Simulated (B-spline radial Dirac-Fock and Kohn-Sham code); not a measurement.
**Magnetic form factor of the 4d shell of Am⁵⁸⁺**

System: the Am⁵⁸⁺ ion, 1s2 2s2 2p6 3s2 3p6 3d10 4s2 4p6 4d1.

Model: Dirac-Fock densities. Program: a B-spline atomic structure program. ⟨j_K⟩ is the integral of the 4d radial density with the spherical Bessel function j_K(4πsr), s = sin θ/λ.

```
s (Å⁻¹)    ⟨j0⟩    ⟨j2⟩    ⟨j4⟩
      0  1.0000  0.0000  0.0000
   0.07  0.9965  0.0014  0.0000
   0.09  0.9943  0.0023  0.0000
   0.11  0.9915  0.0034  0.0000
   0.13  0.9881  0.0048  0.0000
   0.16  0.9820  0.0072  0.0000
    0.2  0.9720  0.0111  0.0000
   0.24  0.9599  0.0159  0.0001
    0.3  0.9380  0.0245  0.0002
   0.37  0.9071  0.0365  0.0005
   0.45  0.8652  0.0525  0.0011
   0.55  0.8047  0.0750  0.0023
   0.68  0.7155  0.1068  0.0050
   0.84  0.5959  0.1465  0.0107
   1.03  0.4517  0.1883  0.0213
   1.26  0.2914  0.2234  0.0397
   1.55  0.1347  0.2357  0.0685
```

Radial moments of the shell: ⟨r²⟩ = 0.09607, ⟨r⁴⟩ = 0.01341, ⟨r⁶⟩ = 0.002432 in powers of bohr.

Values without a named source are computed, but for edge energies of neutral atoms, which are taken from tables.
